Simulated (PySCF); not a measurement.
Order these species by their calculated properties.

All species are isolated and taken at one optimised geometry, non-relativistic unless stated; the electronic structure was computed with PySCF and density fitting.

The conformers computed, where there is a choice (atom-mapped SMILES and torsion angles):
- `[CH2:1]=[CH:2][P:3]([CH2:4][CH2:5][CH3:6])[C:7](=[CH2:8])[CH3:9]`: C1–C2–P3–C4 -143°, C2–P3–C4–C5 172°, P3–C4–C5–C6 178°, C2–P3–C7–C8 125°
- `[CH3:1][C:2]#[C:3]/[C:4]([CH3:5])=[C:6](\[CH3:7])[CH2:8][CH3:9]`: C4–C6–C8–C9 83°
- `[CH2:1]=[CH:2][CH2:3][P:4]([CH:5]=[CH2:6])[CH:7]([CH3:8])[CH3:9]`: C1–C2–C3–P4 -112°, C2–C3–P4–C5 65°, C3–P4–C5–C6 -138°, C3–P4–C7–C8 -168°
- `[CH3:1][CH:2]([CH3:3])[C:4]1=[CH:5][P:6]1[CH:7]([CH3:8])[CH3:9]`: C1–C2–C4–C5 -146°, C5–P6–C7–C8 -85°
- `[CH3:1][O:2][c:3]1[cH:4][cH:5][cH:6][c:7]2[c:8]1[CH2:9][CH2:10]2`: C1–O2–C3–C4 0°

The conformers of `CC=[P@]1(C)CC=C(C)C1`, `C=P1(C(C)C)CC=CC1`, `CCCPC1=CCCC1` and `CC(C)(C)C1=CPCC1` aren't listed.

Question: Rank by dipole moment, highest first (PBE0/pcSseg-1 at GFN2-xTB geometries).
A. `CC#C/C(C)=C(\C)CC`
B. `C=CCP(C=C)C(C)C`
C. `CC(C)C1=CP1C(C)C`
D. `C=CP(CCC)C(=C)C`

Answer: C (1.90 D), D (1.41 D), B (1.09 D), A (0.18 D).

Question: Rank by HOMO–LUMO gap, highest first (PBE0/pcSseg-1 at GFN2-xTB geometries).
A. `COC1=CC=CC2=C1CC2`
B. `C=P1(C(C)C)CC=CC1`
C. `CC=[P@]1(C)CC=C(C)C1`
D. `CC#C/C(C)=C(\C)CC`
E. `CCCPC1=CCCC1`
F. `C=CP(CCC)C(=C)C`

Answer: E (6.60 eV), A (6.49 eV), F (6.27 eV), D (5.99 eV), B (5.26 eV), C (5.11 eV).

Q: Give the two extremes of that set in kcal/mol.

A: `CC=[P@]1(C)CC=C(C)C1`: 118 kcal/mol; `CCCPC1=CCCC1`: 152 kcal/mol.

Question: Rank by HOMO energy, highest first (PBE0/pcSseg-1 at GFN2-xTB geometries).
A. `CC#C/C(C)=C(\C)CC`
B. `C=CCP(C=C)C(C)C`
C. `CC(C)(C)C1=CPCC1`
D. `CC(C)C1=CP1C(C)C`
E. `C=P1(C(C)C)CC=CC1`
F. `C[P@]1(=CC)CC(C)=CC1`

Answer: F (-4.77 eV), E (-5.10 eV), A (-6.04 eV), D (-6.22 eV), C (-6.51 eV), B (-6.69 eV).

Time and hardware: 9 timed runs behind this (PBE0/pcSseg-1 NMR shielding; inputs of 20 to 24 atoms) took 33 s to 2.5 min of wall time each (median 56 s), on one thread of various Arm Neoverse and Intel Xeon processors (where recorded). Some hosts were shared with other jobs.
